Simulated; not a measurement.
A set of 12 reactions (atomization), with CCSD(T)/CBS values in kJ/mol:

```
                                                     reaction      ΔE
                    `C/C=[N]\[InH2]` → 2 C• + 6 H• + In• + N•  3361.5
                  `C[SiH](F)SS` → C• + F• + 5 H• + 2 S• + Si•  3491.5
                        `c1ccc2nccnc2c1` → 8 C• + 6 H• + 2 N•  7933.4
                   `OC(O)(F)Br` → Br• + C• + F• + 2 H• + 2 O•  2545.2
        `[OH][SnH]1[CH2][SiH2]1` → C• + 6 H• + O• + Si• + Sn•  3141.6
                        `C[Si](O)O`• → C• + 5 H• + 2 O• + Si•  3413.9
            `N[SiH2][GeH2][Cl]` → Cl• + Ge• + 6 H• + N• + Si•  3002.7
              `C[SiH2]C(=N)Cl` → 2 C• + Cl• + 6 H• + N• + Si•  3935.5
                       `C[SiH2]CC=O` → 3 C• + 8 H• + O• + Si•  4982.1
          `[SiH3]N([SiH3])BCl` → B• + Cl• + 7 H• + N• + 2 Si•  4005.6
          `C[Si](F)([SiH3])Cl` → C• + Cl• + F• + 6 H• + 2 Si•  3843.0
`CC[N](CC)[Ge]([F])([F])[F]` → 4 C• + 3 F• + Ge• + 10 H• + N•  7446.2
```

Computed with an electronic-structure code on PBE0-D4/def2-TZVP structures; ΔE is electronic, products minus reactants. CCSD(T)/CBS is the MP2 limit (def2-TZVPP, def2-QZVPP) plus CCSD(T) − MP2 in def2-TZVPP, frozen cores. This one scheme is used for every species, atoms too. For atomizations the MP2-based limit and the directly extrapolated one differ by several kJ/mol either way, and by 10 to 25 for some Ge, Se and Sn compounds, so smaller differences from it don't rank the levels. DFT in def2-TZVPP. HSE06 is defined as in plane-wave codes. No spin–orbit coupling; open shells (•) take unrestricted orbitals. Spin–orbit coupling would lower the free atoms: a little for B, C, Cl, F, O, S, Si; clearly for Br, Ge; strongly for In, Sn. def2 core potentials past Kr. For Br, Ge, In, Sn outer-core shells are correlated without core-valence functions, so the limit isn't a true one: a few kJ/mol of doubt a bond, and 10 to 20 or more in all where bonds break to atoms. Scalar relativity is left out up to krypton. Each species was taken in one conformer, which may not be the lowest.

Question: Give the mean, mean absolute and largest difference (level minus CCSD(T)/CBS, kJ/mol) for: BLYP-D4, r2SCAN-D4, B97M-V, r2SCAN0-D4, HSE06-D4, ωB97X-V, r2SCAN, BHLYP, CCSD(T)/def2-SVP, HF/def2-TZVPP, SCS-MP2/def2-TZVPP, HF/def2-QZVPP, MP2/def2-QZVPP, SCS-MP2/def2-QZVPP. (Estimate.)

Answer: Computed: 
| level | mean | mean absolute | largest |
| --- | --- | --- | --- |
| BLYP-D4 | -9.2 | 36.1 | 136.9 |
| r2SCAN-D4 | 10.7 | 17.5 | 105.6 |
| B97M-V | 15.8 | 22.3 | 89.1 |
| r2SCAN0-D4 | -61.5 | 61.5 | -125.7 |
| HSE06-D4 | 6.8 | 37.2 | 223.2 |
| ωB97X-V | 14.3 | 19.0 | 52.1 |
| r2SCAN | 3.8 | 17.0 | 92.0 |
| BHLYP | -169.5 | 169.5 | -312.6 |
| CCSD(T)/def2-SVP | -261.1 | 261.1 | -368.2 |
| HF/def2-TZVPP | -1197.9 | 1197.9 | -2315.7 |
| SCS-MP2/def2-TZVPP | -65.7 | 65.7 | -90.4 |
| HF/def2-QZVPP | -1190.8 | 1190.8 | -2306.8 |
| MP2/def2-QZVPP | 29.5 | 43.0 | 202.2 |
| SCS-MP2/def2-QZVPP | 12.6 | 18.3 | 81.7 |

The largest T1 diagnostic in the set is 0.017, for `C/C=[N]\[InH2]` (customary mark 0.02).

CCSD(T)/CBS is a level of theory with its own doubt, and the functionals carry their triple-zeta basis error, so these figures describe this set and don't rank the functionals.

Wall-clock times of runs on species here (7 to 19 atoms): BLYP-D4/def2-TZVPP single point (12 runs), 0.95 to 3 s each on 2 to 4 threads, plus one NVIDIA H100 GPU for 2 of the runs; r2SCAN-D4/def2-TZVPP single point (12 runs), 1.8 to 7 s each on 2 to 4 threads, plus one NVIDIA H100 GPU for 2 of the runs; r2SCAN0-D4/def2-TZVPP single point (12 runs), 1.8 to 7.5 s each on 2 to 4 threads, plus one NVIDIA H100 GPU for 2 of the runs; wB97X-V/def2-TZVPP single point (12 runs), 3 to 9.5 s each on 2 to 4 threads, plus one NVIDIA H100 GPU for 2 of the runs; PBE0-D4/def2-TZVP relaxation (12 runs), 13 to 51 s each on 2 to 4 threads, plus one NVIDIA H100 GPU for 2 of the runs; PBE0-D4/def2-TZVP vibrational analysis (11 runs), 55 s to 3.3 min each on 2 to 4 threads, plus one NVIDIA H100 GPU for one of the runs. They ran on various AMD EPYC, Arm Neoverse and Intel Xeon processors. The hosts and some GPUs were shared, so the times are rough. The program was a development build.
